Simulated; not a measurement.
Consider the formal exchange of groups at a Ga–C bond: `[CH3][Ga]([SiH3])[SH]` + `OC1=C(F)C1` → `[SiH3][GaH][SH]` + `COC1=C(F)C1`.

Calculated with an electronic-structure code (gas phase, PBE0-D4/def2-TZVP geometries, no zero-point term in ΔE). CCSD(T)/CBS is the MP2 limit (def2-TZVPP, def2-QZVPP) plus CCSD(T) − MP2 in def2-TZVPP, frozen cores. DFT in def2-TZVPP. B3LYP here is the variant with VWN-RPA as its local correlation; programs differ in this. For Ga outer-core shells are correlated without core-valence functions, which leaves a few kJ/mol of doubt a bond. Scalar relativity is left out up to krypton. One conformer a species, not always the lowest.

| level | ΔE (eV) |
| --- | --- |
| B3LYP-D4 | 0.75 |
| HF/def2-QZVPP | 0.64 |

Q: What does CCSD(T)/CBS give? (Best estimate.)

A: Computed: +0.85 eV. The listed levels differ from it by -0.10, -0.21 eV.

Largest T1 diagnostic among the species: 0.014.

In def2-TZVPP, CCSD(T) changes the Hartree–Fock value by +0.17 eV (the triples alone add +0.01 eV) and MP2 changes it by +0.25 eV.

CCSD(T)/CBS has its own doubt, a few kJ/mol and more with outer-core shells, so smaller differences from it don't rank the levels.

Wall times of runs on species here (8 to 11 atoms): PBE0-D4/def2-TZVPP single point (4 runs), 2.5 to 4 s each on 2 to 4 threads; PBE0-D4/def2-TZVP vibrational analysis (2 runs), 1.8 to 2.4 min each on 2 threads. They ran on various Arm Neoverse and Intel Xeon processors. The hosts were shared, so the times are rough. The program was a development build.
